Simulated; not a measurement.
No3+, 99 electrons, occupied as [Rn] 5f13. Calculated with a radial shooting solver on a logarithmic mesh with Libxc functionals: scalar-relativistic Kohn-Sham, LDA (Slater exchange, Perdew-Zunger correlation), spin-polarised, spherical densities, finite nucleus; open shells are filled with parallel spins first (spin-orbit coupling, left out, can overturn this in heavy ions); Fermi nuclear charge, rms radius 5.9 fm (estimated from 0.836 A^(1/3) + 0.57 fm).

Unscreened Slater integrals over Kohn-Sham orbitals (hartree). They are taken over the spin-up orbitals.

\begin{tabular}{lr}
integral & value \\ \hline
F0(5f,5f) & 0.90619 \\
F2(5f,5f) & 0.44900 \\
F4(5f,5f) & 0.29344 \\
F6(5f,5f) & 0.21564 \\
F0(5f,6p) & 0.68734 \\
F2(5f,6p) & 0.29232 \\
G2(5f,6p) & 0.17935 \\
G4(5f,6p) & 0.13387 \\
F0(5f,6s) & 0.80799 \\
G3(5f,6s) & 0.24211 \\
F0(6p,6p) & 0.59864 \\
F2(6p,6p) & 0.32766 \\
F0(6p,6s) & 0.65947 \\
G1(6p,6s) & 0.39822 \\
F0(6s,6s) & 0.75429 \\
\end{tabular}

Derived for the open shells (J is the average intra-shell exchange parameter used in DFT+U). 5f: F4/F2 = 0.654, F6/F2 = 0.480, J = (286 F2 + 195 F4 + 250 F6)/6435 = 0.03723 hartree.

Cost: the calculation behind this took 0.43 s on one thread of Arm Neoverse N1. The host was shared with other jobs, which can slow a run.
